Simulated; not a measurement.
`Cc1cc(-c2sc(-c3sc(N(C)C)cc3C)cc2C)sc1C#N`. The state is a triplet with charge 0. Geometry r2SCAN-D4/def2-SVP, that of the neutral singlet; atoms count from 1.

```xyz
41

C     4.668    3.794    2.985
C     3.199    3.673    2.733
C     2.596    2.653    1.965
C     1.206    2.740    1.866
C     0.324    1.849    1.166
S     1.018    0.460    0.352
C    -0.541   -0.088   -0.216
C    -0.709   -1.276   -1.000
S    -2.350   -1.765   -1.417
C    -1.776   -3.160   -2.297
N    -2.656   -3.991   -2.935
C    -2.132   -5.221   -3.491
C    -4.068   -3.902   -2.632
C    -0.389   -3.243   -2.242
C     0.218   -2.181   -1.522
C     1.702   -2.073   -1.346
C    -1.531    0.788    0.226
C    -1.066    1.874    1.000
C    -1.978    2.921    1.562
S     0.628    4.128    2.757
C     2.249    4.563    3.237
C     2.479    5.696    4.040
N     2.679    6.635    4.708
H     5.047    2.910    3.524
H     5.225    3.860    2.037
H     4.901    4.685    3.584
H     3.166    1.856    1.481
H    -1.774   -5.923   -2.711
H    -1.291   -5.005   -4.169
H    -2.919   -5.715   -4.075
H    -4.634   -4.498   -3.361
H    -4.313   -4.259   -1.612
H    -4.408   -2.856   -2.719
H     0.187   -4.046   -2.704
H     1.993   -2.134   -0.284
H     2.214   -2.884   -1.884
H     2.090   -1.114   -1.729
H    -2.588    0.645   -0.015
H    -1.940    2.947    2.664
H    -3.018    2.725    1.266
H    -1.710    3.930    1.208
```

Single mean-field runs in def2-TZVP are fitted with def2-universal-jkfit. At PBE0-D4/def2-TZVP a singlet of charge 0 lies 1.84 eV below the triplet at the same geometry.

(1) Estimate the Mulliken populations of the heavy atoms from the PBE0/def2-TZVP orbitals of the program.

(2) Where does the spin sit?

(3) And the Mayer bond orders between heavy atoms (over 0.3)?

Results:

(1) 
```json
{"atom": "C1", "charge (e)": "-0.42", "spin (α − β)": "0.00"}
{"atom": "C2", "charge (e)": "0.02", "spin (α − β)": "-0.10"}
{"atom": "C3", "charge (e)": "-0.26", "spin (α − β)": "0.24"}
{"atom": "C4", "charge (e)": "0.07", "spin (α − β)": "-0.03"}
{"atom": "C5", "charge (e)": "0.11", "spin (α − β)": "0.34"}
{"atom": "S6", "charge (e)": "-0.10", "spin (α − β)": "0.08"}
{"atom": "C7", "charge (e)": "0.12", "spin (α − β)": "0.31"}
{"atom": "C8", "charge (e)": "0.02", "spin (α − β)": "0.03"}
{"atom": "S9", "charge (e)": "-0.07", "spin (α − β)": "0.00"}
{"atom": "C10", "charge (e)": "0.10", "spin (α − β)": "0.20"}
{"atom": "N11", "charge (e)": "-0.04", "spin (α − β)": "0.10"}
{"atom": "C12", "charge (e)": "-0.32", "spin (α − β)": "-0.01"}
{"atom": "C13", "charge (e)": "-0.31", "spin (α − β)": "-0.01"}
{"atom": "C14", "charge (e)": "-0.26", "spin (α − β)": "-0.02"}
{"atom": "C15", "charge (e)": "-0.01", "spin (α − β)": "0.26"}
{"atom": "C16", "charge (e)": "-0.41", "spin (α − β)": "-0.02"}
{"atom": "C17", "charge (e)": "-0.20", "spin (α − β)": "0.10"}
{"atom": "C18", "charge (e)": "0.01", "spin (α − β)": "0.09"}
{"atom": "C19", "charge (e)": "-0.42", "spin (α − β)": "-0.01"}
{"atom": "S20", "charge (e)": "-0.01", "spin (α − β)": "0.09"}
{"atom": "C21", "charge (e)": "0.17", "spin (α − β)": "0.26"}
{"atom": "C22", "charge (e)": "-0.33", "spin (α − β)": "-0.08"}
{"atom": "N23", "charge (e)": "-0.02", "spin (α − β)": "0.14"}
```
Mulliken values depend strongly on the basis.

(2) Summed by element: C 1.55, S 0.16, N 0.24, H 0.04, of 2 unpaired in all. Largest on single atoms: C5 0.34, C7 0.31, C15 0.26.

(3) C1–C2 0.96 (1.50 Å); C2–C3 1.37 (1.41 Å); C2–C21 1.42 (1.40 Å); C3–C4 1.28 (1.40 Å); C4–C5 1.19 (1.44 Å); C4–S20 1.21 (1.75 Å); C5–S6 1.25 (1.75 Å); C5–C18 1.13 (1.40 Å); S6–C7 1.14 (1.75 Å); C7–C8 1.18 (1.43 Å); C7–C17 1.16 (1.39 Å); C8–S9 1.21 (1.76 Å); C8–C15 1.24 (1.40 Å); S9–C10 1.17 (1.75 Å); C10–N11 1.25 (1.37 Å); C10–C14 1.42 (1.39 Å); N11–C12 0.96 (1.45 Å); N11–C13 0.97 (1.45 Å); C14–C15 1.39 (1.42 Å); C15–C16 0.94 (1.50 Å); C17–C18 1.54 (1.41 Å); C18–C19 0.95 (1.50 Å); S20–C21 1.21 (1.75 Å); C21–C22 0.97 (1.41 Å); C22–N23 3.02 (1.17 Å).
